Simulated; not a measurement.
A nudged elastic band was laid between two geometries of C2H8OSi + H2 (14 atoms, charge 0, multiplicity 1).

Computed with RKS B3LYP-D4/def2-SVP.

```json
{"movable images": "7", "climbing image": "yes", "spring": "5.0 eV/Å²", "optimiser": "quadratic models (default)", "start path": "through a guess of the saddle point", "force threshold": "0.05 eV/Å", "iteration limit": "60", "end points": "relaxed"}
```

First end point:

```xyz
14
Properties=species:S:1:pos:R:3
Si 0.051 0.603 0.145
C 1.038 -0.969 0.437
O -0.434 0.736 -1.449
C -1.342 -0.116 -2.099
H 0.886 1.804 0.409
H -1.152 0.619 1.040
H 1.321 0.930 3.500
H 0.685 1.335 3.397
H 1.398 -1.016 1.478
H 1.916 -1.008 -0.229
H 0.429 -1.869 0.253
H -0.950 -1.147 -2.201
H -1.532 0.273 -3.112
H -2.313 -0.175 -1.569
```

Last end point:

```xyz
14
Properties=species:S:1:pos:R:3
Si -0.497 1.754 0.216
C 1.734 -1.410 1.062
O -0.312 0.601 -0.976
C -1.348 -0.224 -1.458
H 0.846 2.344 0.443
H -1.454 2.817 -0.220
H 1.506 -0.861 1.988
H -1.021 1.144 1.477
H 1.303 -2.420 1.125
H 2.825 -1.486 0.943
H 1.304 -0.876 0.203
H -0.936 -0.894 -2.229
H -2.166 0.365 -1.917
H -1.784 -0.852 -0.656
```

Problem. Which bonds break or form, and what moves?

Solution. Bonds broken: Si1–C2, H7–H8. Bonds formed: Si1–H8, C2–H7. C2H8OSi + H2 becomes CH4 + CH6OSi.

Problem. Give the energies along the band, and the barrier.

Solution. The forces met the threshold. The highest image is number 4 of 0 to 8, 260.8 kJ/mol above the first end and 295.0 kJ/mol above the last; the last end lies 34.2 kJ/mol below the first. Neighbouring images differ by up to 2.7 eV, so the band resolves the path poorly. A vibrational analysis at the climbing image gives one clearly imaginary mode, 1409i cm⁻¹: a first-order saddle point. The orbitals stay closed-shell, which can raise the energy where a bond breaks towards radicals; this wasn't checked here.

```csv
image,path coordinate (Å),energy (kJ/mol),Si1–C2 (Å),H7–H8 (Å),Si1–H8 (Å)
0,0.00,0.0,1.88,0.76,3.39
1,0.78,2.3,1.88,0.76,3.06
2,1.57,20.0,1.89,0.76,2.62
3,2.35,89.5,1.95,0.78,2.12
4,3.13,260.8,2.21,1.16,1.71
5,4.89,4.6,3.27,1.72,1.49
6,6.64,-27.9,4.01,2.62,1.49
7,8.40,-31.4,4.04,3.11,1.49
8,10.16,-34.2,3.96,3.27,1.50
```

Problem. What is the geometry of the highest image?

Solution. 
```xyz
14
Properties=species:S:1:pos:R:3:forces:R:3
Si 0.028 1.020 0.526 0.00 0.01 -0.01
C 1.012 -0.945 0.784 0.00 0.02 0.01
O -0.111 0.728 -1.138 0.02 0.01 0.01
C -1.061 -0.107 -1.736 -0.02 -0.02 -0.01
H 0.971 2.156 0.427 0.00 0.00 0.00
H -1.406 0.971 0.930 0.00 0.00 0.00
H 0.732 0.045 1.668 0.01 -0.02 0.00
H 0.375 1.008 2.198 0.00 0.00 0.01
H 1.473 -1.439 1.659 0.00 0.00 0.00
H 1.781 -0.815 0.011 0.00 0.00 0.00
H 0.202 -1.591 0.421 -0.01 0.00 0.00
H -0.668 -1.132 -1.886 0.00 0.00 0.00
H -1.335 0.291 -2.728 0.00 0.00 0.00
H -1.993 -0.189 -1.138 0.00 0.00 0.00
```

The band took 28 iterations and roughly 17 core-minutes.

Time of the run: 8.6 min on 2 threads of Arm Neoverse V1, on a shared host, peak memory 0.25 GiB.
